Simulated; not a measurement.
Values are calculated unless marked as measured or tabulated.
All-electron atom: Pt33+ in [Ar] 3d10 4s2 4p5 4d9 5p1 (not the ground configuration).

Level of theory: scalar-relativistic Kohn-Sham, PBE, spin-polarised, spherical densities, finite nucleus; open shells are filled with parallel spins first (spin-orbit coupling, left out, can overturn this in heavy ions); Fermi nuclear charge, rms radius 5.427 fm (a radial shooting solver on a logarithmic mesh with Libxc functionals).

Energy parts (Ry):
part                       energy
total                 -35609.7853
kinetic                39835.1032
electron-nucleus      -83980.4978
Hartree                 9136.8845
exchange-correlation    -601.2753

Orbitals (lengths in bohr, moments of r in powers of bohr; <r^-3> diverges for s and p1/2; r(max) is where P^2 peaks):
| orbital | occ. | eigenvalue (Ry) | r(max) | <r> | <r^4> | <r^-3> |
|---|---|---|---|---|---|---|
| 1s up | 1 | -5858.245 | 0.01062 | 0.01715 | 4.521e-07 | - |
| 1s down | 1 | -5858.147 | 0.01062 | 0.01715 | 4.521e-07 | - |
| 2s up | 1 | -1108.857 | 0.06124 | 0.07238 | 0.00006665 | - |
| 2s down | 1 | -1108.727 | 0.06124 | 0.07238 | 0.00006664 | - |
| 2p up | 3 | -974.0869 | 0.05059 | 0.06525 | 0.00005371 | 24220 |
| 2p down | 3 | -973.9414 | 0.05060 | 0.06524 | 0.00005370 | 24220 |
| 3s up | 1 | -333.7644 | 0.1723 | 0.1862 | 0.002350 | - |
| 3s down | 1 | -333.6559 | 0.1723 | 0.1862 | 0.002347 | - |
| 3p up | 3 | -294.4273 | 0.1713 | 0.1869 | 0.002546 | 5590 |
| 3p down | 3 | -294.3044 | 0.1713 | 0.1869 | 0.002542 | 5589 |
| 3d up | 5 | -252.0997 | 0.1395 | 0.1691 | 0.001932 | 697.9 |
| 3d down | 5 | -251.9570 | 0.1395 | 0.1691 | 0.001929 | 697.9 |
| 4s up | 1 | -137.7904 | 0.3758 | 0.3876 | 0.03990 | - |
| 4s down | 1 | -137.3684 | 0.3758 | 0.3876 | 0.03990 | - |
| 4p up | 3 | -123.7235 | 0.3900 | 0.4030 | 0.04786 | 1648 |
| 4p down | 2 | -123.3027 | 0.3900 | 0.4031 | 0.04788 | 1647 |
| 4d up | 5 | -107.3388 | 0.3872 | 0.4063 | 0.05248 | 196.7 |
| 4d down | 4 | -106.9254 | 0.3872 | 0.4062 | 0.05249 | 196.8 |
| 5p up | 1 | -67.66199 | 0.7382 | 0.7278 | 0.4730 | 636.5 |
| 5p down | 0 | -67.29645 | 0.7387 | 0.7275 | 0.4720 | 637.0 |

The highest occupied level is 5p up at -920.59 eV. Summed over all electrons, <r^2> = 4.247 bohr^2, which gives a Langevin (diamagnetic) susceptibility term of -3.36 x 10^-6 cm^3/mol. The electron density at the nucleus is 2.117e+06 e/bohr^3 (large components only). The spin density at the nucleus is -18.19 e/bohr^3 (1s -21.39, 2s -3.91, 3s 5.73, 4s 1.39). The density falls to 0.001 e/bohr^3 at r = 1.42 bohr.

Cost: the calculation behind this took 0.26 s on one thread (processor not recorded).
